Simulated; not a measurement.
`B[SiH2]N[SiH3]` + `OC(F)Cl` → `BOC(F)Cl` + `[SiH3]N[SiH3]` at 600 K and 1 bar (cleavage of the B–Si bond).

Isolated molecules relaxed with PBE0-D4/def2-TZVP; ΔE leaves out vibrations. CCSD(T)/CBS is the MP2 limit (def2-TZVPP, def2-QZVPP) plus CCSD(T) − MP2 in def2-TZVPP, frozen cores. This one scheme is used for every species. One conformer a species, not always the lowest.

```
         species  CCSD(T)/CBS energy (Eh)  H − E (kJ/mol)  S (J/(mol·K))
`B[SiH2]N[SiH3]`               -662.46710           276.0          475.6
       `OC(F)Cl`               -673.99326           131.3          340.0
      `BOC(F)Cl`               -699.41246           173.1          388.8
 `[SiH3]N[SiH3]`               -637.10515           230.1          420.5
```

H − E and S are ideal-gas, rigid-rotor, harmonic terms from PBE0-D4/def2-TZVP, for one conformer and one mirror image of each species. 1 Eh = 2625.50 kJ/mol, R = 8.31446 J/(mol·K).

**Question.** By hand: ΔE, ΔH, ΔS and ΔG.

**Answer.** ΔE = (-699.41246) + (-637.10515) − (-662.46710) − (-673.99326) = -0.05725 Eh = -150.3 kJ/mol. Δ(H − E) = 173.1 + 230.1 − 276.0 − 131.3 = -4.1, so ΔH = -154.4 kJ/mol. ΔS = 388.8 + 420.5 − 475.6 − 340.0 = -6.3 J/(mol·K). ΔG = -154.4 − 600 × (-6.3)/1000 = -150.6 kJ/mol.

**Question.** By hand: the equilibrium constant, and the temperature at which ΔG would vanish if ΔH and ΔS stayed fixed.

**Answer.** log₁₀ K = −ΔG/(RT ln 10) = 13.1. ΔG = 0 at ΔH/ΔS = 24508 K, far beyond where these terms or the molecules hold.

The number of gas molecules stays the same, so ΔS is small and ΔH decides. A doubt of 5 kJ/mol in ΔE shifts log₁₀ K by 0.4 here. Other conformers and mirror images would add mixing entropy, several J/(mol·K) or more a flexible species. Modes under 60 cm⁻¹, often nearly free rotors, make the harmonic entropy too high. These are equilibria of isolated gas molecules and say nothing of rates. Largest T1 diagnostic: 0.013 (customary marks: 0.02 for closed shells, 0.045 for open ones).

Wall times of runs on species here (6 to 12 atoms): PBE0-D4/def2-TZVPP single point (4 runs), 1.7 to 4.3 s each; MP2/def2-QZVPP single point (3 runs), 8.5 to 28 s each; PBE0-D4/def2-TZVP relaxation (4 runs), 13 to 63 s each; PBE0-D4/def2-TZVP vibrational analysis (4 runs), 47 s to 2.8 min each. They ran on 2 to 4 threads of Arm Neoverse V1 or Arm Neoverse V2 (where recorded). Some hosts were shared with other jobs. The program was a development build.
